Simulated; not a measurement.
These are the eigenvalues of the occupied orbitals of an atom or ion with whole-number occupations (hartree). Method: scalar-relativistic Kohn-Sham, PBE, spin-unpolarised, spherical densities, point nucleus; computed with a radial shooting solver on a logarithmic mesh with Libxc functionals.

1s: -4748.639
2s: -909.6222
2p: -744.4101
3s: -239.2934
3p: -193.9390
3d: -157.4048
4s: -68.83383
4p: -54.04429
4d: -40.14201
4f: -25.75237
5s: -22.01813
5p: -17.26740
5d: -12.47143
6s: -9.19093
5f: -7.82760
6p: -7.62241

Which element is it, and in what charge state? The configuration may be excited.

Answer. Z = 96, curium, charge +13: Cm13+ in [Hg] 5f1 6p2. The list shows which subshells hold electrons but not how many an open one holds; the 1s level, -4748.6 hartree, gives Z - s = 97.5 by -(Z - s)^2/2, which with screening and relativity narrows Z to a few neighbours, and the depths of the outer levels then fix element, charge and occupations together.

Cost: the run behind this took 0.24 s of wall time on one thread (processor not recorded).
